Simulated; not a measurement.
Born–Oppenheimer molecular dynamics of Cl2H2OSn (6 atoms, charge 0, multiplicity 1). It starts from a relaxed structure.

These are results of an electronic-structure code, RKS PBE0-D4/def2-SVP, not measurements.

```
ensemble                      : NVE (velocity Verlet)
time step                     : 0.5 fs
steps asked                   : 150
starting velocities drawn for : 1000 K
masses                        : H 3.016 u
seed                          : 791310
```

First frame:

```xyz
6
Properties=species:S:1:pos:R:3
Sn -0.154 -0.154 -0.076
O -0.459 -0.415 1.845
H -0.156 0.330 2.379
Cl 2.129 0.197 -0.430
Cl -1.217 1.819 -0.737
H -0.735 -1.511 -0.909
```

(1) What does the run give?

(2) What happens to the structure?

(3) How do temperature and energy run in time?

Answers

(1) All steps were run.

```
steps done                                               : 150
time covered                                             : 75 fs
mean temperature over the second half                    : 358 K
spread of the potential energy over the second half      : 13.8 meV per atom
mean potential energy of the second half above the start : 55.4 meV per atom
```

The conserved energy stayed within 0.15 meV per atom of its start (net change 0.12 meV per atom), so the integration is sound. A run of 0.075 ps of so small a system gives no equilibrium averages.

(2) The same pairs are bonded in the first frame and the last. Pairs count as bonded within 1.25 times the sum of covalent radii (0.12 Å more for H–H). This is one draw of velocities; another would differ in detail.

(3) 
```
time (fs)  T (K)  potential energy less start (eV)  conserved less start (meV/atom)
        0   1000                             0.000                             0.00
        6    845                             0.080                             0.07
       12    661                             0.176                             0.10
       18    477                             0.271                             0.13
       24    486                             0.266                             0.12
       30    593                             0.211                             0.07
       36    681                             0.165                             0.01
       42    646                             0.183                             0.01
       48    459                             0.280                             0.09
       54    317                             0.354                             0.13
       60    209                             0.410                             0.12
       66    206                             0.411                             0.05
       72    242                             0.392                             0.03
```

Time of the run: 11 min on 1 thread of Intel(R) Xeon(R) Platinum 8375C CPU @ 2.90GHz (Ice Lake), on a shared host, peak memory 0.2 GiB.
